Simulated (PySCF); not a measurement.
Relaxation of singlet AtH₂⁻

These are results of PBE0/[At def2-TZVPD with ECP60, H def2-TZVPD], scalar-relativistic core potentials, density fitting, no spin–orbit coupling, PySCF, not measurements. A (50,194) grid was used.

A hand-made bent start, of C2v symmetry, held to at least that symmetry:

Coordinates in bohr (charge -1 multiplicity 1):
```
At    0.0000    0.0000   -0.0184
H     2.7709    0.0000    1.9217
H    -2.7709    0.0000    1.9217
```

Problem. What does it relax to?

Solution. It ends at D∞h with At–H 2.025 Å (×2); H–At–H 179.9°. No frequency check is given, so it may be a saddle point.

Problem. How much energy is released, and in how many steps?

Solution. 253.7 kJ/mol in 9 steps.

No spin–orbit coupling is included, which matters more the heavier the element.

The relaxation took of the order of 30 core-seconds on a shared host.
